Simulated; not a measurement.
Ds, 110 electrons, occupied as [Rn] 5f14 6d9 7s1 (a chosen configuration; the ground configuration is not known). Calculated with a radial shooting solver on a logarithmic mesh with Libxc functionals: Dirac Kohn-Sham, XLYP, spin-unpolarised, spherical densities, point nucleus; open shells fill j = l - 1/2 first.

Radial electron density D(r) = 4 pi r^2 rho(r):

```
   r/bohr * D(r) (the largest magnitude, 225, reaches the edge; | marks zero)
 0.001168 |                   *
 0.001371 |                      *
 0.001596 |                         *
 0.001873 |                            *
 0.002198 |                                *
 0.002559 |                                    *
 0.003003 |                                       *
 0.003496 |                                          *
 0.004102 |                                             *
 0.004776 |                                              *
 0.005604 |                                               *
 0.006524 |                                               *
 0.007656 |                                              *
 0.008985 |                                           *
  0.01046 |                                         *
  0.01227 |                                        *
  0.01429 |                                       *
  0.01677 |                                         *
  0.01952 |                                            *
  0.02291 |                                                *
  0.02667 |                                                    *
   0.0313 |                                                     *
  0.03673 |                                                    *
  0.04276 |                                                *
  0.05018 |                                             *
  0.05841 |                                            *
  0.06855 |                                               *
   0.0798 |                                                    *
  0.09365 |                                                      *
    0.109 |                                                  *
   0.1279 |                                          *
   0.1501 |                                     *
   0.1748 |                                      *
   0.2051 |                                         *
   0.2388 |                                        *
   0.2802 |                                *
   0.3262 |                       *
   0.3828 |                 *
   0.4457 |                *
    0.523 |                *
   0.6137 |               *
   0.7145 |           *
   0.8384 |        *
   0.9761 |      *
    1.145 |    *
    1.333 |   *
    1.565 |  *
    1.822 | *
    2.138 |*
    2.509 |*
    2.921 *
    3.427 *
     3.99 *
    4.682 *
    5.451 *
    6.397 *
    7.447 *
    8.739 *
```

D(r) has 5 maxima, at r = 0.00579, 0.0315, 0.0914, 0.217, 0.498 bohr, and minima at 0.0137, 0.0557, 0.158, 0.428 bohr, inside which lie 2.22, 10.57, 30.24, 63.51 electrons.

Run time: the run behind this took 0.32 s on one thread (processor not recorded).
